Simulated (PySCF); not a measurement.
C$_{6}$H$_{14}$BO$_{2}$, charge +1, singlet, at a GFN2-xTB geometry (a state made from the parent by changing its charge); HF/STO-3G in PySCF.

A correct input:

Input for PySCF:
```python
from pyscf import gto, scf

mol = gto.M(
    atom='''
C     2.96317956    1.18476801    0.62094433
C     2.58051972    0.14879604   -0.42069068
C     3.12348349   -1.23577095   -0.11563124
O     1.13701180    0.07292265   -0.49535854
B    -0.00067885   -0.11858499   -0.06626367
O    -1.13873377   -0.37372545    0.32727405
C    -2.58114361   -0.25777885    0.35979258
C    -2.94966756    1.17557007    0.69798031
C    -3.13467295   -0.71885513   -0.97658708
H     4.04299618    1.30141968    0.62563662
H     2.64416335    0.87004232    1.61190495
H     2.51665836    2.14926755    0.39275740
H     2.88638168    0.47338748   -1.42173933
H     2.78595596   -1.95695273   -0.85557903
H     4.20888899   -1.20479628   -0.13904308
H     2.80656929   -1.56437349    0.87144688
H    -2.88903868   -0.93752440    1.16238597
H    -4.02838961    1.25012099    0.80012942
H    -2.62858199    1.85177994   -0.09098790
H    -2.49586615    1.48280959    1.63679764
H    -2.81582930   -0.05320582   -1.77532808
H    -2.80706180   -1.72991203   -1.20459058
H    -4.21986813   -0.71309059   -0.93264588
''',
    basis='sto-3g',
    charge=1,
    verbose=4,
)

mf = scf.RHF(mol)
mf.kernel()
```

It converges to -404.62088 Eh.

Edit:
```diff
     atom='''
-C     2.96317956    1.18476801    0.62094433
-C     2.58051972    0.14879604   -0.42069068
-C     3.12348349   -1.23577095   -0.11563124
-O     1.13701180    0.07292265   -0.49535854
-B    -0.00067885   -0.11858499   -0.06626367
-O    -1.13873377   -0.37372545    0.32727405
-C    -2.58114361   -0.25777885    0.35979258
-C    -2.94966756    1.17557007    0.69798031
-C    -3.13467295   -0.71885513   -0.97658708
-H     4.04299618    1.30141968    0.62563662
-H     2.64416335    0.87004232    1.61190495
-H     2.51665836    2.14926755    0.39275740
-H     2.88638168    0.47338748   -1.42173933
-H     2.78595596   -1.95695273   -0.85557903
-H     4.20888899   -1.20479628   -0.13904308
-H     2.80656929   -1.56437349    0.87144688
-H    -2.88903868   -0.93752440    1.16238597
-H    -4.02838961    1.25012099    0.80012942
-H    -2.62858199    1.85177994   -0.09098790
-H    -2.49586615    1.48280959    1.63679764
-H    -2.81582930   -0.05320582   -1.77532808
-H    -2.80706180   -1.72991203   -1.20459058
-H    -4.21986813   -0.71309059   -0.93264588
+C     5.59959783    2.23888706    1.17341472
+C     4.87647553    0.28118376   -0.79499017
+C     5.90252835   -2.33526865   -0.21851138
+O     2.14864090    0.13780384   -0.93609197
+B    -0.00128284   -0.22409315   -0.12522019
+O    -2.15189495   -0.70623875    0.61845832
+C    -4.87765451   -0.48713143    0.67990944
+C    -5.57406385    2.22150547    1.31899163
+C    -5.92367337   -1.35843932   -1.84548212
+H     7.64015550    2.45932677    1.18228187
+H     4.99674456    1.64414170    3.04605889
+H     4.75579505    4.06152704    0.74220392
+H     5.45447087    0.89457269   -2.68669795
+H     5.26469376   -3.69810470   -1.61681004
+H     7.95364748   -2.27673501   -0.26275334
+H     5.30364731   -2.95623745    1.64679594
+H    -5.45949187   -1.77166435    2.19659113
+H    -7.61255309    2.36238629    1.51202547
+H    -4.96730006    3.49935693   -0.17194221
+H    -4.71650347    2.80210402    3.09309926
+H    -5.32114619   -0.10054443   -3.35488385
+H    -5.30457802   -3.26905996   -2.27634629
+H    -7.97439505   -1.34754592   -1.76244528
 ''',
```

### Question
Predict the outcome of the edited job.

### Answer
Coordinates in bohr were typed where the program reads ångström. The run doesn't converge: `SCF not converged.`.

Edit:
```diff
-H     2.51665836    2.14926755    0.39275740
+H     2.51665836    2.14926755
```

### Question
Predict the outcome of the edited job.

### Answer
The z coordinate of atom 12 was lost. The program stops before any SCF cycle: `ValueError: Coordinates error in H     2.51665836    2.14926755`.

Edit:
```diff
 mf = scf.RHF(mol)
+mf.max_cycle = 2
 mf.kernel()
```

### Question
What happens when this is run?

### Answer
max_cycle is too small for the SCF. The run doesn't converge: `SCF not converged.`.

Edit:
```diff
     charge=1,
+    max_memory=4,
 )
```

### Question
Predict the outcome of the edited job.

### Answer
max_memory was typed in GB, but PySCF reads MB. The program accepts it and gives the same energy as the correct input, -404.62088 Eh, so here the slip costs only time: with so little memory the run takes several times as long.
